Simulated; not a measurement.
Consider the ligand exchange at a Zn–Cl bond: `[F][Zn][Cl]` + CH₃SH → `C[S][Zn][F]` + HCl.

Isolated molecules relaxed with PBE0-D4/def2-TZVP; ΔE leaves out vibrations. CCSD(T)/CBS is the MP2 limit (def2-TZVPP, def2-QZVPP) plus CCSD(T) − MP2 in def2-TZVPP, frozen cores. This one scheme is used for every species. Functionals use def2-TZVPP. Scalar relativity is left out up to krypton. One conformer a species, not always the lowest.

```json
{"species": "`[F][Zn][Cl]`", "revPBE-D4 energy (Eh)": "-2339.34753"}
{"species": "CH₃SH", "revPBE-D4 energy (Eh)": "-438.65436"}
{"species": "`C[S][Zn][F]`", "revPBE-D4 energy (Eh)": "-2317.25310"}
{"species": "HCl", "revPBE-D4 energy (Eh)": "-460.73668"}
```

(1) Work out ΔE.

(2) What do rigid-rotor, harmonic-oscillator terms from PBE0-D4/def2-TZVP frequencies (298.15 K, 1 bar) make of the CCSD(T)/CBS value? (Best estimate.)

Largest T1 diagnostic among the species: 0.016.

Results:

(1) ΔE = (-2317.25310) + (-460.73668) − (-2339.34753) − (-438.65436) = 0.01211 Eh = +31.8 kJ/mol. CCSD(T)/CBS gives +43.7 kJ/mol.

(2) The program gave: ΔZPE = -4.0 kJ/mol, ΔH = +41.9 kJ/mol, ΔS = 0 J/(mol·K), ΔG = +41.9 kJ/mol.

In def2-TZVPP, CCSD(T) changes the Hartree–Fock value by −22.0 kJ/mol (the triples alone add −3.6 kJ/mol) and MP2 by −24.9 kJ/mol. The D4 term adds −3.4 kJ/mol with B3LYP and −1.9 kJ/mol with PBE0; it sums over pairs of atoms, weighted by their polarisabilities, and B3LYP, whose exchange is more repulsive, gets the larger term.

B3LYP here is the variant with VWN-RPA as its local correlation; programs differ in this.

Wall-clock times of runs on species here (2 to 7 atoms): revPBE-D4/def2-TZVPP single point (4 runs), 0.2 to 1.5 s each; PBE0-D4/def2-TZVPP single point (4 runs), 0.2 to 2.2 s each; PBE0-D4/def2-TZVP relaxation (4 runs), 0.65 to 31 s each; PBE0-D4/def2-TZVP vibrational analysis (4 runs), 1.5 to 71 s each. They ran on 2 to 4 threads of various Arm Neoverse and Intel Xeon processors (where recorded). Some hosts were shared, so the times are rough. The program was a development build.
